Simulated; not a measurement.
A set of 12 reactions (ligand exchange), with CCSD(T)/CBS values in kJ/mol:

```tsv
reaction	ΔE
`F[BH][GeH2][F]` + `BO` → `B[O][GeH2][F]` + `BF`	-57.5
`BNCC=C` + `NC(F)S` → `BNC(F)S` + `C=CCN`	24.7
`F[SiH2][SnH3]` + `C#CO` → `C#CO[SiH2]F` + `[SnH4]`	-88.4
`C#[C][InH][Cl]` + `N=C=O` → `O=C=[N][InH][Cl]` + `C#C`	-42.0
`F[B](F)[SnH3]` + H–F → `[F][SnH3]` + `FBF`	-66.2
`C[O][Ga]([CH3])[NH2]` + HCl → `[CH3][Ga]([NH2])[Cl]` + CH₃OH	-71.4
`[NH2][GaH][O][SiH2]O` + `C=C[SiH](O)O` → `C=C[SiH](O)O[SiH2]O` + `[NH2][GaH][OH]`	5.5
`C/C([SiH3])=N\[SiH3]` + `[CH3][AlH][OH]` → `[CH3][AlH][O][SiH3]` + `CC(=N)[SiH3]`	-83.2
`BN1[SiH2]C1F` + `C=C=N` → `BN=C=C` + `FC1N[SiH2]1`	9.4
`C=CN([SiH3])[SiH2]Cl` + `S[SiH](Cl)Cl` → `Cl[SiH2]S[SiH](Cl)Cl` + `C=CN[SiH3]`	-8.9
`[NH2][Mg][O][SiH3]` + `CNC` → `C[N](C)[Mg][NH2]` + `O[SiH3]`	115.1
`[CH3][GeH2][AlH][Cl]` + HI → `[CH3][GeH2][I]` + `[AlH2][Cl]`	-65.0
```

Gas-phase electronic energies from the program, PBE0-D4/def2-TZVP geometries. CCSD(T)/CBS adds triple-zeta CCSD(T) − MP2 to the extrapolated MP2 energy (def2 sets, frozen cores). This one scheme is used for every species. Functionals use def2-TZVPP. B3LYP here is the variant with VWN-RPA as its local correlation; programs differ in this. def2 core potentials past Kr. For Ga, Ge, I, In, Mg, Sn outer-core shells are correlated without core-valence functions, which leaves a few kJ/mol of doubt a bond. Scalar relativity is left out up to krypton. One conformer a species, not always the lowest.

(1) Give the mean, mean absolute and largest difference (level minus CCSD(T)/CBS, kJ/mol) for: PBE-D4, r2SCAN-D4, ωB97X-V, PBE, r2SCAN, PBE0, B3LYP, HF/def2-TZVPP, MP2/def2-TZVPP, CCSD(T)/def2-TZVPP, HF/def2-QZVPP, MP2/def2-QZVPP, SCS-MP2/def2-QZVPP, CCSD/CBS(def2). (Best estimate.)

The largest T1 diagnostic in the set is 0.018, for `N=C=O` (customary mark 0.02).

CCSD(T)/CBS is a level of theory with its own doubt, and the functionals carry their triple-zeta basis error, so these figures describe this set and don't rank the functionals.

## Answers

(1) The program gave:
```tsv
level	mean	mean absolute	largest
PBE-D4	3.7	10.4	18.6
r2SCAN-D4	-0.4	4.4	-10.3
ωB97X-V	-0.7	1.9	-8.1
PBE	3.3	10.6	19.7
r2SCAN	-0.5	4.6	-10.8
PBE0	1.7	7.5	13.5
B3LYP	-1.7	4.6	-13.5
HF/def2-TZVPP	-8.9	13.2	-28.3
MP2/def2-TZVPP	-1.2	3.9	-10.8
CCSD(T)/def2-TZVPP	1.0	3.7	-6.9
HF/def2-QZVPP	-9.6	13.9	-32.0
MP2/def2-QZVPP	-2.1	2.8	-9.6
SCS-MP2/def2-QZVPP	-3.2	4.2	-11.8
CCSD/CBS(def2)	-0.7	1.5	3.4
```

Wall times of runs on species here (2 to 15 atoms): PBE-D4/def2-TZVPP single point (48 runs), 0.2 to 15 s each on 2 to 4 threads, plus one NVIDIA H100 GPU for 4 of the runs; wB97X-V/def2-TZVPP single point (48 runs), 0.4 to 36 s each on 2 to 4 threads, plus one NVIDIA H100 GPU for 4 of the runs; MP2/def2-QZVPP single point (33 runs), 3.6 to 58 s each on 2 to 4 threads, plus one NVIDIA H100 GPU for 4 of the runs; PBE0-D4/def2-TZVP vibrational analysis (40 runs), 1.2 s to 4.3 min each on 2 to 4 threads, plus one NVIDIA H100 GPU for 2 of the runs. They ran on various AMD EPYC, Arm Neoverse and Intel Xeon processors (where recorded). Some hosts and some GPUs were shared with other jobs. The program was a development build.
